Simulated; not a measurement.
## Four-centre ligand exchange

Start structure (ZnNH4Cl, singlet), relaxed at PBE0-D4/def2-TZVP:

```csv
atom,x (Å),y (Å),z (Å)
Zn1,-0.4746,-0.2708,-0.8330
N2,1.0281,-0.8839,-0.0173
Cl3,-2.2859,0.3388,-1.6947
H4,-0.4963,1.0852,1.5740
H5,-0.9966,1.5372,1.2483
H6,1.7110,-0.1757,0.2175
H7,1.5146,-1.6308,-0.4949
```

The step: ZnNH₂Cl ([NH2][Zn][Cl]) + H₂ → ZnHCl ([Cl][ZnH]) + NH₃ (still joined by a long Zn–N bond); bonds formed: Zn1–H5, N2–H4; bonds broken: H4–H5; bonds weakened to dative contacts: Zn1–N2. Basis: def2-TZVPP and def2-QZVPP; cores frozen in the correlated methods. The 3s and 3p shells of Cu and Zn are frozen; filled d shells are correlated. Extrapolation: Hartree–Fock as exp(−7.88 √X), correlation as X^−2.97. Energies below are by CCSD(T) at an estimated basis limit (MP2 extrapolated from triple and quadruple zeta, plus CCSD(T) − MP2 in triple zeta).

(1) What are the electronic barrier and the energy of the step, from the start structure to the end structure? (To be estimated.)

The T1 diagnostic stays at or below 0.014. The end structure is not quite a true minimum (one mode of 46i cm⁻¹).

## Answers

(1) Computed: Barrier 1.148 eV; step energy -0.782 eV (downhill); reverse barrier, their difference, 1.931 eV. Barrier and step energy count from the start structure, the reverse barrier from the end structure.

The saddle point: One imaginary mode of 1335i cm⁻¹.
| pair | start (Å) | saddle (Å) | end (Å) |
| --- | --- | --- | --- |
| Zn1–H5 | 2.81 | 1.91 | 1.55 |
| N2–H4 | 2.96 | 1.40 | 1.01 |
| Zn1–N2 | 1.82 | 1.96 | 2.18 |
| H4–H5 | 0.75 | 1.00 | 3.34 |

Zero-point energy (harmonic, PBE0-D4): ZPE is 1.036 eV at the start and 1.064 eV at the saddle, so the barrier goes from 1.148 to 1.177 eV.

Labels in which every atom is bracketed show which atoms are joined, not bond orders.

For scale, one of the runs: CCSD(T)/def2-TZVPP, 193 basis functions, launched by `dft run in.yaml --threads 4 --pin off --events-out ev --progress --plain --max-ram 9574MiB`. Hardware: 4 CPU threads of an Intel Xeon Platinum 8488C, shared host. Wall time 23 s; peak host memory 2.1 GiB.
